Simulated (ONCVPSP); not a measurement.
**Scattering properties, ONCV potential for thorium**

```
Element                 : thorium (Th)
Generator               : ONCVPSP 4.0.1
Type                    : optimised norm-conserving Vanderbilt (ONCV)
Functional              : PBE
Relativity              : fully relativistic
Frozen core             : [Xe] 4f14 5d10
Valence charge          : 12
Reference configuration : 6s2 6p6 6d2 7s1 7p1
Partial waves           : 6s+7s: rc 2.40 bohr, ncon 3, nbas 8, qcut 6.1 1/bohr, 2 projectors; 6p+7p: rc 2.55 bohr, ncon 4, nbas 8, qcut 5.7 1/bohr, 2 projectors; 6d: rc 4.00 bohr, ncon 5, nbas 9, qcut 3.6 1/bohr, 3 projectors, debl 0.7 Ha; f scattering state at 0.05 Ha: rc 2.40 bohr, ncon 4, nbas 9, qcut 4 1/bohr, local
Local potential         : the f channel
Core correction         : none
```

Open shells are filled in proportion to 2j + 1.

In the f channel the program set the typed energies aside and used -0.171 Ha (j = l + 1/2; the other j can differ).

The phase is arctan(r·R′/R) of the radial function R(r), unwrapped; energies in Ha, scanned from -3 to 5 Ha. A pole is an energy at which the radial function vanishes at the test radius. The pseudo phase is shifted by a multiple of π to meet the all-electron one at the reference energy, and phase errors are pseudo minus all-electron; the curves can meet again beyond the range given. Levels narrower than the energy grid can be missing from the lists of poles.

```
channel  radius (bohr)  reference energy (Ha)  poles, all-electron            poles, pseudo  unbroken range about the reference energy with phases within 0.05 rad  phase error 1 Ha above the reference energy (rad)
      s           2.44                  -0.19          -1.49, 3.25              -1.50, 0.22                                                            -2.0 to 0.0                                             -2.357
   p3/2           2.59                  -0.06          -0.40, 3.94              -0.40, 2.56                                                              below 1.0                                             -0.031
   p1/2           2.59                  -0.09          -0.86, 3.25              -0.86, 2.40                                                              below 0.7                                             -0.070
   d5/2           4.06                  -0.14     0.00, 1.48, 3.81   0.00, 1.48, 3.60, 4.35                                                              below 2.4                                             +0.000
   d3/2           4.06                  -0.16    -0.04, 1.42, 3.73  -0.04, 1.42, 3.66, 4.88                                                              below 4.2                                             +0.000
   f7/2           2.44                  -0.17           0.05, 3.38                     0.12                                                            -0.3 to 0.1                                             +0.445
   f5/2           2.44                  -0.17           0.01, 3.33                     0.12                                                           -0.2 to -0.1                                             +0.507
```

Note: ghosts flagged at negative energy: s at -470.1 eV, p3/2 at -169.1 eV, p1/2 at -156.5 eV; GHOST(+) flagged for s at 5.3 eV, d5/2 at 111.4 eV. A true bound ghost makes a file unfit for plane-wave use.

Phases in the s channel:

| E (Ha) | all-electron | pseudo |
| --- | --- | --- |
| -2.98 | 1.271 | 1.256 |
| -2.76 | 1.228 | 1.211 |
| -2.54 | 1.158 | 1.137 |
| -2.32 | 1.014 | 0.983 |
| -2.10 | 0.541 | 0.484 |
| -1.88 | -0.902 | -0.913 |
| -1.66 | -1.435 | -1.436 |
| -1.44 | -1.599 | -1.603 |
| -1.22 | -1.687 | -1.693 |
| -1.00 | -1.752 | -1.760 |
| -0.78 | -1.814 | -1.822 |
| -0.56 | -1.884 | -1.890 |
| -0.34 | -1.974 | -1.976 |
| -0.12 | -2.107 | -2.108 |
| 0.10 | -2.332 | -2.503 |
| 0.32 | -2.749 | -5.250 |
| 0.54 | -3.385 | -5.704 |
| 0.76 | -3.907 | -6.220 |
| 0.98 | -4.192 | -6.732 |
| 1.20 | -4.349 | -7.082 |
| 1.42 | -4.446 | -7.293 |
| 1.64 | -4.511 | -7.424 |
| 1.86 | -4.559 | -7.512 |
| 2.08 | -4.595 | -7.575 |
| 2.30 | -4.625 | -7.622 |
| 2.52 | -4.649 | -7.658 |
| 2.74 | -4.670 | -7.688 |
| 2.96 | -4.689 | -7.712 |
| 3.18 | -4.707 | -7.733 |
| 3.40 | -4.724 | -7.750 |
| 3.62 | -4.740 | -7.766 |
| 3.84 | -4.757 | -7.780 |
| 4.06 | -4.774 | -7.793 |
| 4.28 | -4.793 | -7.805 |
| 4.50 | -4.814 | -7.816 |
| 4.72 | -4.839 | -7.827 |
| 4.94 | -4.870 | -7.837 |

Timing: the ONCVPSP run behind this took 9.2 s of wall time on one thread (processor not recorded).
